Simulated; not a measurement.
The numbers below are computed, except where a source is named.
Species: Fr+. Configuration: [Rn]. Level of theory: scalar-relativistic Kohn-Sham, exchange-only LDA, spin-polarised, spherical densities, finite nucleus; Fermi nuclear charge, rms radius 5.6951 fm (a radial shooting solver on a logarithmic mesh with Libxc functionals).

Unscreened Slater integrals over Kohn-Sham orbitals (hartree). They are taken over the spin-up orbitals.

F0(6p,6p): 0.40049
F2(6p,6p): 0.21670
F0(6p,6s): 0.44370
G1(6p,6s): 0.27191
F0(6p,5d): 0.49454
F2(6p,5d): 0.15667
G1(6p,5d): 0.050903
G3(6p,5d): 0.046216
F0(6p,5p): 0.50581
F2(6p,5p): 0.12774
G0(6p,5p): 0.021409
G2(6p,5p): 0.029217
F0(6s,6s): 0.51104
F0(6s,5d): 0.60484
G2(6s,5d): 0.11219
F0(6s,5p): 0.62507
G1(6s,5p): 0.051422
F0(5d,5d): 0.86928
F2(5d,5d): 0.45918
F4(5d,5d): 0.31038
F0(5d,5p): 0.94844
F2(5d,5p): 0.49013
G1(5d,5p): 0.60625
G3(5d,5p): 0.38036
F0(5p,5p): 1.0593
F2(5p,5p): 0.57167

Timing: the run behind this took 0.3 s (wall time) on one thread (processor not recorded).
